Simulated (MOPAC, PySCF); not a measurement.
Members of the series GeXY, Y = amino; each row names its spin state. Isolated molecules, 0 K electronic values unless said otherwise. One relaxed conformer stands for each flexible species; it need not be the lowest. Strings in code marks are SMILES.

Quantity: adiabatic spin-state energy, in kcal/mol. HF references are unrestricted for open shells and restricted for singlets. Semi-empirical values (MOPAC) are differences of heats of formation.

Level 1: SVWN5/6-31G* // PBE0-D3(BJ)/def2-TZVP (PySCF)
Level 2: HF/STO-3G // PBE0-D3(BJ)/def2-TZVP (PySCF)
Level 3: PM6 // PBE0-D3(BJ)/def2-TZVP (MOPAC)
Level 4: PM7 // PBE0-D3(BJ)/def2-TZVP (MOPAC)

```csv
species,level 1,level 2,level 3,level 4
`[BH2][Ge][NH2]`: multiplicity 3 minus multiplicity 1,16.9,20.8,35.0,5.48
`[NH2][GeH]`: multiplicity 3 minus multiplicity 1,45.1,33.9,22.1,10.2
`[NH2][Ge][NH2]`: multiplicity 3 minus multiplicity 1,58.2,53.6,44.4,36.6
`[NH2][Ge][AlH2]`: multiplicity 3 minus multiplicity 1,20.1,4.72,7.07,65.5
`[NH2][Ge][CH]=O`: multiplicity 3 minus multiplicity 1,29.3,31.9,16.3,22.5
```
